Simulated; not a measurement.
Ni II, 27 electrons, occupied as [Ne] 3s1 3p6 3d9 4p1 (not the ground configuration).

All-electron calculation, scalar-relativistic Kohn-Sham, PBE, spin-polarised, spherical densities, point nucleus; open shells are filled with parallel spins first. Program: a radial shooting solver on a logarithmic mesh with Libxc functionals.

Energy parts (Ry):
part                       energy
total                 -3032.55945
kinetic                3074.55053
electron-nucleus      -7257.64680
Hartree                1276.16872
exchange-correlation   -125.63191

Orbitals (lengths in bohr, moments of r in powers of bohr; r(max) is where P^2 peaks):
orbital  occ.  eigenvalue (Ry)   r(max)
1s up       1        -604.7993  0.03540
1s down     1        -604.7502  0.03540
2s up       1        -73.12529   0.2045
2s down     1        -73.04000   0.2045
2p up       3        -63.06341   0.1647
2p down     3        -62.98698   0.1647
3s up       1         -9.14335   0.6387
3s down     0         -8.92840   0.6397
3p up       3         -6.22133   0.6458
3p down     3         -6.01741   0.6472
3d up       5         -1.58225   0.6262
3d down     4         -1.41022   0.6303
4p up       1         -0.65328    2.608
4p down     0         -0.56189    2.614

The highest occupied level is 4p up at -8.888 eV. The configuration is held as typed, so some empty levels lie below it. Spin moment in Bohr magnetons: 3. The density falls to 0.001 e/bohr^3 at r = 4.05 bohr.

The calculation behind this took 0.16 s on one thread of AMD EPYC 7R43. The host was shared with other jobs.
